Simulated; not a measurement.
The astatine ion At3+, 82 electrons, occupied as [Hg] 6p2.

Calculated with a radial shooting solver on a logarithmic mesh with Libxc functionals: scalar-relativistic Kohn-Sham, PBE, spin-polarised, spherical densities, finite nucleus; open shells are filled with parallel spins first (spin-orbit coupling, left out, can overturn this in heavy ions); Fermi nuclear charge, rms radius 5.5391 fm.

Energy parts (hartree):
| part | energy |
|---|---|
| total | -22857.8820 |
| kinetic | 26095.2873 |
| electron-nucleus | -57168.5469 |
| Hartree | 8625.5019 |
| exchange-correlation | -410.1244 |

Orbitals (lengths in bohr, moments of r in powers of bohr; r(max) is where P^2 peaks; r(90%) holds 90 % of the orbital's charge):
orbital,occ.,eigenvalue (hartree),<r^2>,r(max),<1/r>,r(90%)
1s up,1,-3523.812,0.0003253,0.009303,107.2,0.0281
1s down,1,-3523.810,0.0003253,0.009303,107.2,0.0281
2s up,1,-639.8137,0.004911,0.05433,25.21,0.100
2s down,1,-639.8130,0.004911,0.05433,25.21,0.100
2p up,3,-544.5689,0.004236,0.04555,21.86,0.0961
2p down,3,-544.5676,0.004236,0.04555,21.86,0.0961
3s up,1,-156.9586,0.03151,0.1533,9.337,0.243
3s down,1,-156.9576,0.03151,0.1533,9.337,0.243
3p up,3,-129.9213,0.03294,0.1542,8.373,0.252
3p down,3,-129.9200,0.03294,0.1542,8.373,0.252
3d up,5,-103.5426,0.02731,0.1257,7.834,0.237
3d down,5,-103.5415,0.02731,0.1257,7.834,0.237
4s up,1,-37.81993,0.1489,0.3435,4.040,0.520
4s down,1,-37.81813,0.1489,0.3435,4.040,0.520
4p up,3,-28.96073,0.1713,0.3636,3.612,0.562
4p down,3,-28.95880,0.1713,0.3636,3.612,0.562
4d up,5,-19.07724,0.1903,0.3684,3.255,0.603
4d down,5,-19.07508,0.1903,0.3684,3.255,0.603
4f up,7,-8.26516,0.2070,0.3275,2.883,0.657
4f down,7,-8.26273,0.2070,0.3275,2.883,0.657
5s up,1,-7.96035,0.6958,0.7361,1.742,1.12
5s down,1,-7.95505,0.6956,0.7361,1.741,1.12
5p up,3,-5.40463,0.9001,0.8194,1.499,1.28
5p down,3,-5.39910,0.8983,0.8196,1.500,1.28
5d up,5,-2.56264,1.428,0.9641,1.174,1.66
5d down,5,-2.54957,1.408,0.9632,1.180,1.64
6s up,1,-1.76212,3.828,1.684,0.6956,2.64
6s down,1,-1.70380,3.786,1.668,0.7029,2.63
6p up,2,-1.21615,5.660,2.027,0.5633,3.22
6p down,0,-1.15001,5.704,2.017,0.5634,3.24

The highest occupied level is 6p up at -33.093 eV. Summed over all electrons, <r^2> = 46.60 bohr^2, which gives a Langevin (diamagnetic) susceptibility term of -36.9 x 10^-6 cm^3/mol.

The run behind this took 0.32 s on one thread (processor not recorded).
